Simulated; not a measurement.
Species: (C6H5Si)4S6 (charge 0, multiplicity 1).

Computed with PBE-D3(BJ)/def2-SVP run with an electronic-structure code. No frequencies were computed at this level.

Input:
```yaml
crystal:
  periodic: [false, false, false]
  atoms:
    - { symbol: Si, position_ang: [1.205517, 1.22928, 1.221699] }
    - { symbol: Si, position_ang: [1.234752, -1.207276, -1.21357] }
    - { symbol: Si, position_ang: [-1.231873, 1.204547, -1.214798] }
    - { symbol: Si, position_ang: [-1.203888, -1.231779, 1.220648] }
    - { symbol: S, position_ang: [2.528423, 0.013382, 0.020977] }
    - { symbol: S, position_ang: [-0.006344, 2.523936, -0.020327] }
    - { symbol: S, position_ang: [-0.000063, -0.000959, 2.527634] }
    - { symbol: S, position_ang: [-2.526157, -0.0152, 0.019903] }
    - { symbol: S, position_ang: [0.008877, -2.527039, -0.019818] }
    - { symbol: S, position_ang: [0.002549, -0.000841, -2.521796] }
    - { symbol: C, position_ang: [2.270036, 2.31301, 2.307027] }
    - { symbol: C, position_ang: [2.799283, 1.807133, 3.488721] }
    - { symbol: C, position_ang: [3.612996, 2.592447, 4.283366] }
    - { symbol: C, position_ang: [3.906939, 3.891665, 3.903436] }
    - { symbol: C, position_ang: [3.381694, 4.403913, 2.728748] }
    - { symbol: C, position_ang: [2.567941, 3.618038, 1.934118] }
    - { symbol: H, position_ang: [2.563782, 0.796547, 3.786186] }
    - { symbol: H, position_ang: [4.018208, 2.190862, 5.20028] }
    - { symbol: H, position_ang: [4.543291, 4.505342, 4.523998] }
    - { symbol: H, position_ang: [3.606215, 5.417492, 2.431274] }
    - { symbol: H, position_ang: [2.152021, 4.016845, 1.021331] }
    - { symbol: C, position_ang: [2.312229, -2.280088, -2.297251] }
    - { symbol: C, position_ang: [1.725854, -3.057715, -3.289707] }
    - { symbol: C, position_ang: [2.503451, -3.870897, -4.092013] }
    - { symbol: C, position_ang: [3.876154, -3.914926, -3.910129] }
    - { symbol: C, position_ang: [4.467955, -3.142257, -2.925056] }
    - { symbol: C, position_ang: [3.689447, -2.329175, -2.122067] }
    - { symbol: H, position_ang: [0.656466, -3.019494, -3.431623] }
    - { symbol: H, position_ang: [2.039077, -4.471196, -4.860238] }
    - { symbol: H, position_ang: [4.484074, -4.550751, -4.536871] }
    - { symbol: H, position_ang: [5.537883, -3.172966, -2.781592] }
    - { symbol: H, position_ang: [4.148309, -1.724409, -1.354599] }
    - { symbol: C, position_ang: [-2.30879, 2.278705, -2.297657] }
    - { symbol: C, position_ang: [-3.686791, 2.322462, -2.127268] }
    - { symbol: C, position_ang: [-4.465066, 3.13657, -2.929413] }
    - { symbol: C, position_ang: [-3.872251, 3.91558, -3.908884] }
    - { symbol: C, position_ang: [-2.498782, 3.876784, -4.086058] }
    - { symbol: C, position_ang: [-1.721401, 3.06258, -3.284559] }
    - { symbol: H, position_ang: [-4.146376, 1.712827, -1.364095] }
    - { symbol: H, position_ang: [-5.535584, 3.163249, -2.789578] }
    - { symbol: H, position_ang: [-4.480009, 4.552354, -4.534819] }
    - { symbol: H, position_ang: [-2.033584, 4.482065, -4.849866] }
    - { symbol: H, position_ang: [-0.651376, 3.028556, -3.422758] }
    - { symbol: C, position_ang: [-2.27113, -2.31391, 2.304902] }
    - { symbol: C, position_ang: [-2.569179, -3.619131, 1.932846] }
    - { symbol: C, position_ang: [-3.386131, -4.403115, 2.726075] }
    - { symbol: C, position_ang: [-3.914446, -3.888761, 3.898458] }
    - { symbol: C, position_ang: [-3.620244, -2.589379, 4.277623] }
    - { symbol: C, position_ang: [-2.803342, -1.805966, 3.484392] }
    - { symbol: H, position_ang: [-2.150966, -4.019516, 1.021804] }
    - { symbol: H, position_ang: [-3.610845, -5.416842, 2.42926] }
    - { symbol: H, position_ang: [-4.553447, -4.500895, 4.517818] }
    - { symbol: H, position_ang: [-4.027824, -2.186167, 5.192772] }
    - { symbol: H, position_ang: [-2.567734, -0.795217, 3.781212] }
basis:
  gaussian: { orbitals: def2-svp }
hamiltonian:
  xc: pbe
  dispersion: d3bj
relax:
  max_steps: 150
  f_tol: 0.02
scf:
  lower_state_search: "off"
```

Output:

```
Functional definition: PBE
these checks for a lower state are left out or cut short: stability, starts, cluster_reference, orbital_swaps, neighbouring_geometries, increment
6966 factors; their error is unknown
mean field evaluation 1: about -121578.2171 eV, gradient 1.3e2 eV
mean field evaluation 2: about -121159.9565 eV, gradient 3.7e2 eV
mean field evaluation 4: about -121621.4148 eV, gradient 3.2e1 eV
mean field evaluation 8: about -121624.1784 eV, gradient 3.8e-1 eV
mean field evaluation 16: about -121623.6324 eV, gradient 5.0e-2 eV
mean field -121623.63237054 eV, -4469.5860501584 hartree, gradient 5.7e-6 eV, S^2 0.000000; 0 other end points of the search recorded, 0 dependent functions left out
reference -121623.63246015 eV, -4469.5860534515 hartree; 158, 158 occupied and 458, 458 virtual orbitals, 6966 factors
relax step   1: F+E_penalty+E_count = -121626.68080988 eV  Δ(F+E_penalty+E_count) = +0.000e0 eV  max|allowed force component| = 7.966e-1 eV/Å  Δτ_max = 0.0000 Å  (27 SCF iters, accepted)
these checks for a lower state are left out or cut short: stability, starts, cluster_reference, orbital_swaps, neighbouring_geometries, increment
6966 factors; their error is unknown
mean field evaluation 32: about -121624.3717 eV, gradient 1.2e1 eV
mean field -121624.00101148 eV, -4469.5995974631 hartree, gradient 3.3e-6 eV, S^2 0.000000; 0 other end points of the search recorded, 0 dependent functions left out
reference -121624.00110139 eV, -4469.5996007673 hartree; 158, 158 occupied and 458, 458 virtual orbitals, 6966 factors
relax step   2: F+E_penalty+E_count = -121627.07041480 eV  Δ(F+E_penalty+E_count) = -3.896e-1 eV  max|allowed force component| = 3.189e-1 eV/Å  Δτ_max = 0.0762 Å  (20 SCF iters, accepted)
these checks for a lower state are left out or cut short: stability, starts, cluster_reference, orbital_swaps, neighbouring_geometries, increment
6966 factors; their error is unknown
mean field -121624.11664391 eV, -4469.6038468767 hartree, gradient 3.2e-6 eV, S^2 0.000000; 0 other end points of the search recorded, 0 dependent functions left out
reference -121624.11673524 eV, -4469.6038502328 hartree; 158, 158 occupied and 458, 458 virtual orbitals, 6966 factors
relax step   3: F+E_penalty+E_count = -121627.15902686 eV  Δ(F+E_penalty+E_count) = -8.861e-2 eV  max|allowed force component| = 3.986e-2 eV/Å  Δτ_max = 0.0576 Å  (21 SCF iters, accepted)
these checks for a lower state are left out or cut short: stability, starts, cluster_reference, orbital_swaps, neighbouring_geometries, increment
6966 factors; their error is unknown
mean field -121624.11672118 eV, -4469.6038497163 hartree, gradient 3.3e-6 eV, S^2 0.000000; 0 other end points of the search recorded, 0 dependent functions left out
reference -121624.11681256 eV, -4469.6038530743 hartree; 158, 158 occupied and 458, 458 virtual orbitals, 6966 factors
relax step   4: F+E_penalty+E_count = -121627.16004973 eV  Δ(F+E_penalty+E_count) = -1.023e-3 eV  max|allowed force component| = 2.116e-2 eV/Å  Δτ_max = 0.0094 Å  (21 SCF iters, accepted)
these checks for a lower state are left out or cut short: stability, starts, cluster_reference, orbital_swaps, neighbouring_geometries, increment
6966 factors; their error is unknown
mean field -121624.11731037 eV, -4469.6038713683 hartree, gradient 3.1e-6 eV, S^2 0.000000; 0 other end points of the search recorded, 0 dependent functions left out
reference -121624.11740177 eV, -4469.6038747274 hartree; 158, 158 occupied and 458, 458 virtual orbitals, 6966 factors
relax step   5: F+E_penalty+E_count = -121627.16136427 eV  Δ(F+E_penalty+E_count) = -1.315e-3 eV  max|allowed force component| = 5.012e-3 eV/Å  Δτ_max = 0.0207 Å  (21 SCF iters, accepted)
Total energy: -121627.16145568 eV, -4469.7157416451 hartree
Atom 0 at     1.164186     1.230188     1.211264 Å, force     0.001438    -0.002408     0.000548 eV/Å
Atom 1 at     1.233426    -1.165152    -1.184920 Å, force    -0.001247     0.001350    -0.005012 eV/Å
Atom 2 at    -1.231600     1.164105    -1.185987 Å, force     0.001118    -0.001182    -0.004828 eV/Å
Atom 3 at    -1.164476    -1.231263     1.210173 Å, force    -0.001571     0.002729     0.000694 eV/Å
Atom 4 at     2.544504     0.051708     0.022024 Å, force    -0.000235     0.003822     0.002739 eV/Å
Atom 5 at    -0.053900     2.543172     0.006378 Å, force    -0.004611    -0.000001     0.001347 eV/Å
Atom 6 at    -0.000768    -0.000548     2.558053 Å, force     0.000038     0.000014     0.003266 eV/Å
Atom 7 at    -2.543707    -0.052792     0.019718 Å, force     0.000227    -0.003769     0.002687 eV/Å
Atom 8 at     0.054630    -2.544245     0.006358 Å, force     0.004504    -0.000203     0.001387 eV/Å
Atom 9 at     0.001625    -0.000351    -2.531056 Å, force    -0.000002    -0.000100     0.001054 eV/Å
Atom 10 at     2.241942     2.309155     2.296088 Å, force    -0.002006    -0.000227    -0.002235 eV/Å
Atom 11 at     2.787958     1.789950     3.491273 Å, force     0.001212     0.001424     0.001912 eV/Å
Atom 12 at     3.621853     2.582247     4.293571 Å, force    -0.000325    -0.001526    -0.002527 eV/Å
Atom 13 at     3.920291     3.900095     3.911027 Å, force    -0.000083     0.000547    -0.001159 eV/Å
Atom 14 at     3.383860     4.425493     2.724703 Å, force     0.001346    -0.000074    -0.000177 eV/Å
Atom 15 at     2.549657     3.634803     1.920532 Å, force     0.001599     0.001722     0.003319 eV/Å
Atom 16 at     2.555349     0.758081     3.799654 Å, force    -0.002347     0.000099    -0.002385 eV/Å
Atom 17 at     4.039535     2.169265     5.224421 Å, force     0.000707    -0.001125    -0.001136 eV/Å
Atom 18 at     4.573879     4.521566     4.542223 Å, force    -0.000468     0.000793    -0.000067 eV/Å
Atom 19 at     3.614533     5.458843     2.423974 Å, force     0.001072    -0.000531    -0.000287 eV/Å
Atom 20 at     2.130959     4.053956     0.991755 Å, force    -0.001099     0.002459    -0.000402 eV/Å
Atom 21 at     2.302215    -2.246220    -2.276330 Å, force    -0.001857     0.000413     0.002770 eV/Å
Atom 22 at     1.691369    -3.028355    -3.283021 Å, force     0.000173     0.000077    -0.000303 eV/Å
Atom 23 at     2.466873    -3.858442    -4.104882 Å, force    -0.001442     0.001069     0.001344 eV/Å
Atom 24 at     3.859587    -3.916586    -3.931390 Å, force    -0.000497     0.000423     0.000485 eV/Å
Atom 25 at     4.475930    -3.143717    -2.934851 Å, force    -0.000110    -0.000474     0.000154 eV/Å
Atom 26 at     3.701738    -2.313033    -2.110682 Å, force     0.002447    -0.001733    -0.002643 eV/Å
Atom 27 at     0.599789    -2.985151    -3.426965 Å, force     0.000132     0.002528     0.001514 eV/Å
Atom 28 at     1.982221    -4.463042    -4.886614 Å, force    -0.001238     0.001070     0.000670 eV/Å
Atom 29 at     4.467714    -4.568024    -4.577632 Å, force    -0.000231     0.000241    -0.000304 eV/Å
Atom 30 at     5.567154    -3.186665    -2.797660 Å, force    -0.000023    -0.001308    -0.000242 eV/Å
Atom 31 at     4.192758    -1.710039    -1.330428 Å, force     0.000161     0.000067     0.000101 eV/Å
Atom 32 at    -2.299623     2.245659    -2.277623 Å, force     0.001917    -0.000373     0.002726 eV/Å
Atom 33 at    -3.699992     2.307370    -2.117315 Å, force    -0.002483     0.001752    -0.002580 eV/Å
Atom 34 at    -4.473534     3.138829    -2.941310 Å, force     0.000107     0.000407     0.000056 eV/Å
Atom 35 at    -3.855691     3.917523    -3.932361 Å, force     0.000571    -0.000372     0.000426 eV/Å
Atom 36 at    -2.462119     3.864422    -4.100564 Å, force     0.001391    -0.001093     0.001149 eV/Å
Atom 37 at    -1.687263     3.033584    -3.278861 Å, force    -0.000121    -0.000195    -0.000173 eV/Å
Atom 38 at    -4.192189     1.699819    -1.341348 Å, force    -0.000132     0.000083     0.000085 eV/Å
Atom 39 at    -5.565415     3.177845    -2.808245 Å, force    -0.000020     0.001320    -0.000303 eV/Å
Atom 40 at    -4.463308     4.569620    -4.578417 Å, force     0.000271    -0.000198    -0.000364 eV/Å
Atom 41 at    -1.976286     4.473643    -4.877963 Å, force     0.001206    -0.001110     0.000598 eV/Å
Atom 42 at    -0.594968     2.994446    -3.418496 Å, force    -0.000163    -0.002292     0.001346 eV/Å
Atom 43 at    -2.243675    -2.309786     2.293975 Å, force     0.001954     0.000028    -0.002337 eV/Å
Atom 44 at    -2.550531    -3.635771     1.918927 Å, force    -0.001728    -0.001740     0.003389 eV/Å
Atom 45 at    -3.386472    -4.425760     2.721990 Å, force    -0.001261    -0.000019    -0.000106 eV/Å
Atom 46 at    -3.925468    -3.899332     3.906694 Å, force     0.000125    -0.000640    -0.001187 eV/Å
Atom 47 at    -3.627825    -2.581165     4.288761 Å, force     0.000482     0.001424    -0.002500 eV/Å
Atom 48 at    -2.792200    -1.789571     3.487578 Å, force    -0.001238    -0.001330     0.001915 eV/Å
Atom 49 at    -2.129874    -4.055707     0.991393 Å, force     0.001050    -0.002437    -0.000504 eV/Å
Atom 50 at    -3.616542    -5.459357     2.421645 Å, force    -0.000966     0.000518    -0.000270 eV/Å
Atom 51 at    -4.580474    -4.520229     4.536984 Å, force     0.000513    -0.000845    -0.000079 eV/Å
Atom 52 at    -4.047545    -2.167360     5.218327 Å, force    -0.000606     0.001067    -0.001066 eV/Å
Atom 53 at    -2.560291    -0.757420     3.795552 Å, force     0.002351    -0.000139    -0.002504 eV/Å
Dipole moment:    -0.000174     0.000169    -0.006189 e Å
Checks for a lower state left out: stability, starts, cluster_reference, orbital_swaps, neighbouring_geometries, increment
```

Cost: about 8 core-minutes (a rough figure).
